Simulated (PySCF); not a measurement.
# How methods differ on the ionisation energy of Md⁷⁶⁺

Md⁷⁶⁺ [Ar] 3d7 [3d3/2^4 3d5/2^3, M_J = 9/2] → Md⁷⁷⁺ [Ar] 3d6 [3d3/2^4 3d5/2^2, M_J = 4], as a difference of total energies. All numbers are calculated (PySCF 2.14, the two-component X2C-1e Hamiltonian, in an even-tempered Gaussian basis (15 s from 30 bohr⁻², ratio 2.8; 13 p from 39 bohr⁻², ratio 2.8; 8 d from 39 bohr⁻², ratio 2.8; 3 f from 130 bohr⁻², ratio 3)). Correlated levels: [Ne] frozen; the 70 highest virtual spinors dropped. "Screened" scales the spin-orbit matrix elements by Boettger's factors to mimic the two-electron term; Breit and QED terms are absent.

```json
{"method": "GHF (spin-free)", "ionisation energy (eV)": "10133.6"}
{"method": "GMP2 (spin-free)", "ionisation energy (eV)": "10134.6"}
{"method": "GHF (screened spin-orbit)", "ionisation energy (eV)": "10024.0"}
{"method": "GMP2 (screened spin-orbit)", "ionisation energy (eV)": "10024.2"}
```

Breit and QED terms and the two-electron picture change are absent.

The spin-free rows relax to the high-spin LS determinant and lack the spin-orbit shift.

The labels give the starting determinants; with spin-orbit coupling the two ends relaxed to ⟨J²⟩ = 24.75, ⟨L²⟩ = 16.90, ⟨S²⟩ = 2.56 and ⟨J²⟩ = 20.00, ⟨L²⟩ = 14.18, ⟨S²⟩ = 2.79.

For comparison: 10020 ± 110 eV (theoretical estimate listed by NIST; NIST Atomic Spectra Database, ionization energies).
